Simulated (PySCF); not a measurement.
Löwdin shares of the frontier orbitals

Species: Ga(SeMe2)Et3, C8H21GaSe.
Cartesian coordinates in Å at the PBE0-D3(BJ)/def2-SVP level; atoms count from 1:
```
atom  x, y, z in Å
Ga1   -0.0955    0.0945   -0.6610
Se2   -0.0960   -0.0170    2.0188
C3     1.4760    1.0564    2.3858
C4     0.7229   -1.7643    2.1896
H5     2.2845    0.7804    1.6974
H6     1.7842    0.9230    3.4309
H7     1.1924    2.1033    2.2155
H8     1.5629   -1.8554    1.4888
H9     1.0575   -1.9204    3.2234
H10   -0.0482   -2.5023    1.9333
C11    1.8733    0.0032   -1.0344
C12    2.1461   -0.2348   -2.5200
H13    2.3425   -0.8037   -0.4426
H14    2.3586    0.9421   -0.7140
H15    3.2234   -0.2751   -2.7590
H16    1.7060   -1.1842   -2.8678
H17    1.7131    0.5625   -3.1475
C18   -1.0299    1.8463   -0.9467
C19   -1.8576    2.3881    0.2150
H20   -1.6859    1.7047   -1.8249
H21   -0.2820    2.5966   -1.2575
H22   -2.3845    3.3255   -0.0353
H23   -2.6245    1.6689    0.5474
H24   -1.2352    2.6103    1.1000
C25   -1.1575   -1.5790   -0.9467
C26   -2.5362   -1.5868   -0.2942
H27   -0.5687   -2.4573   -0.6270
H28   -1.2636   -1.6940   -2.0413
H29   -3.1235   -2.4924   -0.5278
H30   -2.4749   -1.5281    0.8073
H31   -3.1411   -0.7217   -0.6123
```

Computed with TDDFT PBE0/def2-SVPD, vertical, gas phase, core orbitals frozen in the response (PySCF). The PBE0/def2-SVPD calculation is non-relativistic and has no spin–orbit coupling, an omission that weighs most on gallium and selenium.

Kohn–Sham orbitals with the atoms that hold most of them (Löwdin shares over 4%, at most four atoms):

```tsv
orbital	ε (eV)	atoms
LUMO+2	0.36	Se2 42%, Ga1 7%, C3 5%, C4 4%
LUMO+1	0.01	Se2 34%, Ga1 13%, C4 8%, C3 7%
LUMO	-0.30	Se2 49%, C3 12%, C4 10%
HOMO	-6.36	C25 30%, Ga1 18%, C18 18%, C26 7%
HOMO-1	-6.37	C11 31%, Ga1 18%, C18 14%, C12 7%
HOMO-2	-7.08	Se2 52%, Ga1 9%, C3 7%, C4 7%
HOMO-3	-8.98	C25 12%, C18 11%, C19 9%, C26 8%
```

(1) The HOMO–LUMO gap is 6.06 eV. Where does the response calculation put the lowest singlet, and from which orbitals?

## Answers

(1) S1 is at 5.11 eV (f = 0.0044), 0.95 eV below the gap, made of HOMO→LUMO (96%). Without the coupling terms of the response equations the lowest excitation would equal the gap.

Next come S2 at 5.16 eV (f 0.0024), HOMO-1→LUMO (97%); S3 at 5.37 eV (f 0.0001), HOMO-2→LUMO (94%); S4 at 5.55 eV (f 0.016), HOMO-1→LUMO+1 (72%), HOMO→LUMO+1 (22%); S5 at 5.58 eV (f 0.0078), HOMO→LUMO+1 (71%), HOMO-1→LUMO+1 (22%).

Löwdin shares depend on the basis, the more so with diffuse functions.

One conformer stands for the species.

Timing: the TDDFT PBE0/def2-SVPD run behind this (31 atoms in its input) took 2 min of wall time on 2 threads of AMD EPYC 9R45, with a peak memory of 3.3 GiB. The host was shared with other jobs.
